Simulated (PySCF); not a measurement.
All of these have the formula C5H8BFO2. Computed with TDDFT PBE0/def2-SVPD, vertical, gas phase, core orbitals frozen in the response (PySCF 2.14.0, density-fitted response routines). Geometries: PBE0-D3(BJ)/def2-SVP; one conformer of each isolated species. Triplets are in the Tamm–Dancoff approximation.

A. `B1(OCCO1)[C@@H]1C[C@H]1F`
B. `C=C(/C=C/F)CB(O)O`
C. `C=C[C@@H]1COBO[C@H]1F`

Lowest singlet levels (six at most, fewer where fewer were computed) with oscillator strengths:

1. 175 nm (f 0.136); 171 nm (f 0.028); 169 nm (f 0.003); 166 nm (f 0.020); 162 nm (f 0.132); 157 nm (f 0.005); T1 4.32 eV
2. 223 nm (f 0.047); 220 nm (f 0.474); 193 nm (f 0.005); 190 nm (f 0.006); 185 nm (f 0.007); 184 nm (f 0.012); T1 3.11 eV
3. 174 nm (f 0.000); 166 nm (f 0.002); 161 nm (f 0.042); 160 nm (f 0.041); 159 nm (f 0.007); 155 nm (f 0.000); T1 6.97 eV

Task: Which spectrum belongs to which structure?

Result: 1 = C, 2 = B, 3 = A.
- A: S1 at 7.13 eV, HOMO→LUMO (76%), HOMO-1→LUMO (21%); Löwdin shares by element: HOMO (one of a set within 0.03 eV) oxygen 46%, carbon 14% or more (atoms not listed hold the other 40%); LUMO boron 38%, carbon 22% or more, oxygen 6% or more (atoms not listed hold the other 35%); HOMO -8.15 and LUMO 0.25 eV.
- B: S1 at 5.57 eV, HOMO→LUMO+1 (90%), HOMO→LUMO (9%); Löwdin shares by element: HOMO carbon 79% or more (atoms not listed hold the other 21%); LUMO carbon 76% or more (atoms not listed hold the other 24%); HOMO -6.52 and LUMO -0.72 eV.
- C: S1 at 7.08 eV, HOMO→LUMO (69%), HOMO-2→LUMO (16%); Löwdin shares by element: HOMO carbon 76% or more (atoms not listed hold the other 24%); LUMO carbon 72% or more, hydrogen 6% or more (atoms not listed hold the other 22%); HOMO -7.96 and LUMO -0.30 eV.
A and C have S1 within 0.05 eV of each other; their strongest listed levels stand at 7.71 eV (f 0.042) and 7.08 eV (f 0.136).


Cost: 3 timed runs behind this (TDDFT PBE0/def2-SVPD; inputs of 17 atoms) needed 1.8 to 5.7 min of wall time each, on one thread of Arm Neoverse V2. The hosts were shared with other jobs.
